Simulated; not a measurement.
Cost and result for the atomization energy of CH7AlClNSi (`[NH2][Al]([Cl])[CH2][SiH3]`) (12 atoms, 11 bonds).

Cartesian coordinates in Å:
```
N 1.5297 -0.5271 1.5298
Al 1.3443 -0.3337 -0.2069
Cl 3.1047 -0.0866 -1.3293
C -0.3970 -0.3346 -1.0563
Si -1.6603 0.7262 -0.1870
H 2.4103 -0.5385 2.0174
H 0.7642 -0.6257 2.1768
H -0.7695 -1.3662 -1.0772
H -0.2918 -0.0103 -2.0962
H -1.2001 2.1416 -0.1320
H -2.9911 0.6994 -0.8542
H -1.8435 0.2554 1.2151
```

The species carries charge 0 and has multiplicity 1. The structure was optimised at the PBE0-D4/def2-TZVP level. It is one conformer, not always the lowest. Program: an electronic-structure code. All runs use 4 threads of an Arm Neoverse V1 on a shared host. Times are those of one run each, without the atoms' runs, and a repeat can differ threefold. Electronic energies, without spin–orbit coupling; frozen cores. CCSD(T)/CBS adds CCSD(T) − MP2 in def2-TZVPP to the MP2 limit, and its time is that of the two runs behind it. T1 = 0.010. B3LYP takes the VWN-RPA correlation (the form of Gaussian; ORCA's B3LYP/G).

CCSD(T)/CBS is a level of theory with its own doubt, some kJ/mol a heavy atom from the limit and from the frozen cores, so smaller differences don't rank the functionals.

```json
{"level": "r2SCAN-D4/def2-TZVPP (with forces)", "functions": "286", "atomization (kcal/mol)": "974.7", "difference from CCSD(T)/CBS": "-1.0", "per bond": "-0.1"}
{"level": "ωB97M-V/def2-TZVPP (with forces)", "functions": "286", "atomization (kcal/mol)": "977.8", "difference from CCSD(T)/CBS": "2.1", "per bond": "0.2"}
{"level": "B2PLYP/def2-TZVPP", "functions": "286", "atomization (kcal/mol)": "961.0", "difference from CCSD(T)/CBS": "-14.7", "per bond": "-1.3"}
{"level": "MP2/def2-QZVPP", "functions": "534", "atomization (kcal/mol)": "974.0", "difference from CCSD(T)/CBS": "-1.7", "per bond": "-0.2"}
{"level": "ωB97X-V/def2-TZVPP", "functions": "286", "atomization (kcal/mol)": "979.1", "difference from CCSD(T)/CBS": "3.4", "per bond": "0.3"}
{"level": "PBE-D4/def2-TZVPP (with forces)", "functions": "286", "atomization (kcal/mol)": "976.4", "difference from CCSD(T)/CBS": "0.7", "per bond": "0.1"}
{"level": "CCSD(T)/CBS(def2)", "functions": "–", "atomization (kcal/mol)": "975.7", "difference from CCSD(T)/CBS": "0.0", "per bond": "0.0"}
{"level": "CCSD(T)/def2-TZVPP", "functions": "286", "atomization (kcal/mol)": "948.3", "difference from CCSD(T)/CBS": "-27.4", "per bond": "-2.5"}
{"level": "B3LYP-D4/def2-TZVPP (with forces)", "functions": "286", "atomization (kcal/mol)": "971.8", "difference from CCSD(T)/CBS": "-3.9", "per bond": "-0.4"}
{"level": "PBE0-D4/def2-TZVPP", "functions": "286", "atomization (kcal/mol)": "967.9", "difference from CCSD(T)/CBS": "-7.8", "per bond": "-0.7"}
```

(1) Order the runs by time, with rough figures. (An estimate is asked.)

## Answers

(1) Computed: PBE-D4/def2-TZVPP (with forces) 3.6 s; PBE0-D4/def2-TZVPP 4.8 s; r2SCAN-D4/def2-TZVPP (with forces) 7.5 s; B3LYP-D4/def2-TZVPP (with forces) 8 s; B2PLYP/def2-TZVPP 8 s; ωB97X-V/def2-TZVPP 12 s; ωB97M-V/def2-TZVPP (with forces) 18 s; MP2/def2-QZVPP 36 s; CCSD(T)/def2-TZVPP 4.2 min; CCSD(T)/CBS(def2) 4.8 min.

In def2-TZVPP, CCSD(T) changes the Hartree–Fock value by +223.9 kcal/mol (the triples alone add +12.0 kcal/mol) and MP2 changes it by +233.2 kcal/mol; breaking electron pairs costs correlation energy, which Hartree–Fock lacks. The D4 term adds +10.6 kcal/mol with B3LYP and +5.7 kcal/mol with PBE0; it sums over pairs of atoms, weighted by their polarisabilities, and B3LYP, whose exchange is more repulsive, gets the larger term. From PBE to PBE0 (25 % exact exchange), in def2-TZVPP and without D4, the atomization energy moves by −7.6 kcal/mol: exact exchange takes away binding that semilocal exchange gives to molecules.
